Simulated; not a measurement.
Isoelectronic series with 71 electrons, each ion in its NIST ground configuration. Calculated with a radial shooting solver on a logarithmic mesh with Libxc functionals: Dirac Kohn-Sham, BLYP, spin-unpolarised, spherical densities, finite nucleus; open shells are shared between the two j in proportion to 2j + 1; Fermi nuclear charge, rms radius of each element as measured or else 0.836 A^(1/3) + 0.57 fm. Total energies (hartree) and orbital eigenvalues (hartree):

| ion | configuration | E (hartree) | 5d5/2 | 5d3/2 |
|---|---|---|---|---|
| Lu | [Xe] 4f14 5d1 6s2 | -14580.1104 | -0.05543 | -0.06705 |
| Os5+ | [Xe] 4f14 5d3 | -17274.0285 | -2.26030 | -2.31673 |
| Tl10+ | [Xe] 4f14 5d3 | -20256.2596 | -6.04719 | -6.17520 |
| Rn15+ | [Xe] 4f14 5d3 | -23540.8963 | -11.02307 | -11.25313 |
| Pa20+ | [Xe] 4f14 5d3 | -27148.1788 | -17.10594 | -17.47545 |
| Cm25+ | [Xe] 4f14 5d3 | -31101.8596 | -24.26030 | -24.81437 |
| Md30+ | [Xe] 4f14 5d3 | -35433.7044 | -32.46746 | -33.25983 |

Estimate the row of Sg35+ ([Xe] 4f14 5d3).

Answer. E (hartree) -40183.5983; 5d5/2 -41.71680; 5d3/2 -42.81073.

Cost: 8 timed runs behind this took 0.18 to 0.23 s of wall time each (median 0.19 s), on one thread (processor not recorded).
